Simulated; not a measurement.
Numerical settings for neutral plutonium, [Rn] 5f6 7s2. Calculated with a radial shooting solver on a logarithmic mesh with Libxc functionals: Dirac Kohn-Sham, PBE, spin-unpolarised, spherical densities, finite nucleus; open shells fill j = l - 1/2 first; Fermi nuclear charge, rms radius 5.8948 fm. The defaults (mesh step 0.008 in ln r, mesh end at 40 bohr or more with all orbitals vanishing there, Anderson mixing 0.5 over 9 steps, residual threshold near 1e-9 with the energy settled to 1e-9 hartree or 1e-11 of itself, here a cap of 68 iterations) give E = -29669.781 hartree and 5f5/2 at -2.088 eV in 16 iterations. Run on one thread of a shared host, so times are rough (Arm Neoverse N1): 0.28 s of CPU time, 0.28 s wall, 16 iterations on 2440 mesh points. Changes against that run (0 stands for a change within the tolerance of the run):

setting,iterations,converged,E (mhartree),e(5f5/2) (meV),CPU (s)
mesh step in ln r 0.02,16,yes,+0.00274,0,0.13
mesh step in ln r 0.03,16,yes,+0.0287,0,0.1
mesh step in ln r 0.2,4,no,diverged,-,0.01
residual threshold 0.1,10,yes,0,+1.99,0.22
residual threshold 0.001,10,yes,0,+1.99,0.22
mixing 0.01,66,yes,0,0,1
"linear mixing, mixing 0.5",34,yes,0,0,0.48
"linear mixing, mixing 0.05",68,no,+0.62,-65.3,0.92
mixing history 3,18,yes,0,0,0.29
iteration cap 2,2,no,+1.06e+03,-3.34e+03,0.06

No run marked as converged misses the energy by more than 1 mhartree. A mesh that ends early acts as a hard wall.
